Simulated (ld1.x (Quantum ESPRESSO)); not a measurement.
What one change does to a pseudopotential (Pu (Z = 94), TM)

| Quantity | Value |
| --- | --- |
| Element | plutonium |
| Generator | ld1.x (Quantum ESPRESSO) 7.5 |
| Type | norm-conserving Troullier–Martins (Kleinman–Bylander form) |
| Functional | PBE |
| Relativity | scalar-relativistic |
| Frozen core | [Xe] 4f14 5d10 6s2 |
| Valence charge | 14 |
| Reference configuration | 5f6 6p6 6d0 7s0 7p0 (charge +2) |
| Partial waves | 7s (bound, empty): rc 2.90 bohr; 6p (bound): rc 1.70 bohr; 6d (bound, empty): rc 3.75 bohr; 5f (bound): rc 1.05 bohr |
| Local potential | all-electron potential smoothed inside 2.05 bohr (lloc = -2) |
| Core correction | none |

Change: wave 5f (bound): rc 1.05 bohr becomes 5f (bound): rc 1.40 bohr.

Cutoffs: the cutoffs (Ry, on a coarse ladder) from which the occupation-weighted sum of valence levels, in a spherical-Bessel basis at the reference potential, stays within 10 and 1 mRy of its value at 400 Ry; they do not see the model core or the augmentation charge, which bear on the density cutoff. Errors are all-electron minus pseudo energies relative to the spin-unpolarised reference configuration.

Predict the effect on cutoff, ghosts and configuration errors.

The potential gets softer (160 Ry and 200 Ry → 120 Ry and 140 Ry); both files keep a bound ghost (s); the errors of the 7 common tests hardly move. A larger radius leaves more room for a smooth pseudo-wave, so fewer plane waves are needed.

| quantity | base | changed |
| --- | --- | --- |
| cutoff, loose | 160 Ry | 120 Ry |
| cutoff, tight | 200 Ry | 140 Ry |
| loose cutoff by channel (10 mRy a level) | p 25 Ry, f 140 Ry | p 25 Ry, f 110 Ry |
| bound ghosts | s | s |
| error for 5f6 6p6 6d0 7s2 7p0, meV [ΔE -18.05 eV] | +22 | +22 |
| error for 5f6 6p6 6d0 7s1 7p0, meV [ΔE -11.72 eV] | +11 | +11 |
| error for 5f5 6p6 6d0 7s0 7p0, meV [ΔE 21.66 eV] | -63 | -62 |
| error for 5f5 6p6 6d1 7s1 7p0, meV [ΔE -9.30 eV] | -144 | -140 |
| error for 5f7 6p6 6d0 7s0 7p0, meV [ΔE -9.64 eV] | -71 | -68 |
| error for 5f6 6p6 6d0 7s0 7p1, meV [ΔE -7.82 eV] | -6.1 | -6.0 |
| error for 5f6 6p6 6d1 7s1 7p0, meV [ΔE -15.49 eV] | +25 | +25 |
| s: phases at 4.06 bohr within 0.05 rad from the reference energy up to (Ry; the scan ends near 5) | 0.4 | 0.4 |
| p: phases at 4.06 bohr within 0.05 rad from the reference energy up to (Ry; the scan ends near 5) | 2.0 | 2.0 |
| d: phases at 4.06 bohr within 0.05 rad from the reference energy up to (Ry; the scan ends near 5) | 0.4 | 0.4 |
| f: phases at 4.06 bohr within 0.05 rad from the reference energy up to (Ry; the scan ends near 5) | -0.0 | -0.0 |

 A true bound ghost makes a file unfit for plane-wave use even where its test errors are small: the radial tests pick states by their node count and pass the ghost by.

The phases are scanned on a grid, which can step over a narrow ghost, so a range of agreement may be shorter than given.

Of two timed runs behind this, the shorter needed 2.2 s of wall time and the longer 2.3 s, on one thread (processor not recorded).
